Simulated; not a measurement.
Two isomers of CH7BClNSi: A = `BC[SiH](N)Cl`, B = `BN(C)[SiH2]Cl`.

Isolated molecules relaxed with PBE0-D4/def2-TZVP; ΔE leaves out vibrations. CCSD(T)/CBS is the MP2 limit (def2-TZVPP, def2-QZVPP) plus CCSD(T) − MP2 in def2-TZVPP, frozen cores. Functionals use def2-TZVPP. B3LYP here is the variant with VWN-RPA as its local correlation; programs differ in this. One conformer a species, not always the lowest.

A:

Z-matrix (Å, degrees):
```
C
Si 1 1.869
B 1 1.541 2 109.5
H 1 1.095 2 106.2 3 123.9
H 1 1.096 2 102.3 3 -120.7
Cl 2 2.079 1 107.6 3 -49.1
N 2 1.703 1 109.4 3 -173.2
H 2 1.478 1 113.1 3 66.7
H 3 1.198 1 120.0 2 -79.2
H 3 1.195 1 121.3 2 98.7
H 7 1.008 2 120.4 1 49.4
H 7 1.008 2 119.4 1 -166.8
```

B:

```xyz
12

B     0.5748    1.1453   -1.0528
N     0.0385    0.2519   -0.1189
C    -1.2088    0.5275    0.5891
Si    0.8361   -1.2465    0.2440
Cl   -0.3550   -2.8286   -0.3143
H     0.0109    2.1813   -1.2636
H     1.5898    0.8575   -1.6174
H    -1.5701    1.5192    0.3179
H    -1.0611    0.4937    1.6727
H    -1.9757   -0.2073    0.3298
H     1.0128   -1.3710    1.7096
H     2.1078   -1.3232   -0.4962
```

Problem. Which isomer does CCSD(T)/CBS put lower? Give the gap. (Estimate.)

Solution. Computed: B, by 33.0 kJ/mol.

Problem. Give E(B) − E(A) in kJ/mol with HF/def2-TZVPP, PBE-D4, B3LYP-D4, r2SCAN-D4, CCSD/def2-TZVPP, CCSD(T)/def2-TZVPP, B3LYP. (An estimate is asked.)

Solution. The calculation gave: HF/def2-TZVPP -36.6, PBE-D4 -33.2, B3LYP-D4 -38.1, r2SCAN-D4 -27.9, CCSD/def2-TZVPP -36.1, CCSD(T)/def2-TZVPP -37.4, B3LYP -37.8. None reverses the order clearly.

Largest T1 diagnostic: 0.011.

Wall-clock times of runs on species here (12 atoms): PBE-D4/def2-TZVPP single point (2 runs), 2.6 to 3.1 s each; r2SCAN-D4/def2-TZVPP single point (2 runs), 4.8 to 4.9 s each; PBE0-D4/def2-TZVP relaxation (2 runs), 40 to 72 s each; PBE0-D4/def2-TZVP vibrational analysis, 3.1 min. They ran on 4 threads of Arm Neoverse V2 or Intel Xeon Platinum 8259CL. The hosts were shared, so the times are rough. The program was a development build.
